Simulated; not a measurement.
Delta-SCF ionisation energy (eV) across the periodic table, ions of charge +1 in their NIST ground configurations, period by period with the f blocks last; some elements are not shown. Calculated with a radial shooting solver on a logarithmic mesh with Libxc functionals: scalar-relativistic Kohn-Sham, r2SCAN, spin-unpolarised, spherical densities, finite nucleus; meta-GGA in the generalised Kohn-Sham scheme; Fermi nuclear charge, rms radius of each element as measured or else 0.836 A^(1/3) + 0.57 fm.

Li 80.457  Be 17.378  B 25.510  C 23.727  N 28.689  O 33.706  F 38.791  Ne 43.964
Mg 14.425  Al 19.263  Si 15.826  P 19.120  S 22.386  Cl 25.693  Ar 29.060
K 32.495  Ca 11.244  Sc 12.305  Ti 13.140  V 14.515  Cr 15.801  Mn 15.168  Fe 15.764  Co 19.275  Ni 20.343  Cu 21.378  Zn 17.963  Ga 21.222  Ge 15.319  As 17.988  Se 20.543  Br 23.067  Kr 25.586
Rb 28.116  Sr 10.429  Zr 12.539  Nb 13.804  Mo 15.293  Tc 14.447  Ru 18.157  Rh 19.553  Pd 20.934  Ag 22.304  Cd 16.664  In 19.224  Sn 13.799  Sb 16.005  Te 18.076  I 20.092  Xe 22.084
Cs 24.066  Ba 9.414  Lu 14.227  Hf 15.412  Ta 14.610  W 15.334  Re 15.991  Os 16.596  Ir 17.162  Pt 20.067  Au 21.376  Hg 18.691  Tl 20.831  Pb 13.195  Bi 15.230  Po 17.118  At 18.927  Rn 20.693
Fr 22.435  Ra 9.568  Lr 14.711  Rf 13.573  Db 16.956  Sg 17.950  Bh 18.891  Hs 19.794
La 10.483  Ce 9.361  Pr 10.110  Nd 10.274  Pm 10.429  Sm 10.579  Eu 10.726  Gd 11.668  Tb 11.013  Dy 11.156  Ho 11.299  Er 11.441  Tm 11.585  Yb 11.729
Ac 11.818  Th 11.920  Pa 12.717  U 11.785  Np 9.580  Pu 11.210  Am 11.358  Cm 9.292  Bk 11.646  Cf 11.788  Es 11.930  Fm 12.073  Md 12.218  No 12.365

Spin polarisation and multiplet splitting are left out, so open shells lie too high by an amount that depends on their filling. Spin-orbit splitting is averaged out at the scalar-relativistic level.

Timing: 208 timed runs behind this took 0.06 to 7.2 s of wall time each (median 0.24 s), on one thread (processor not recorded).
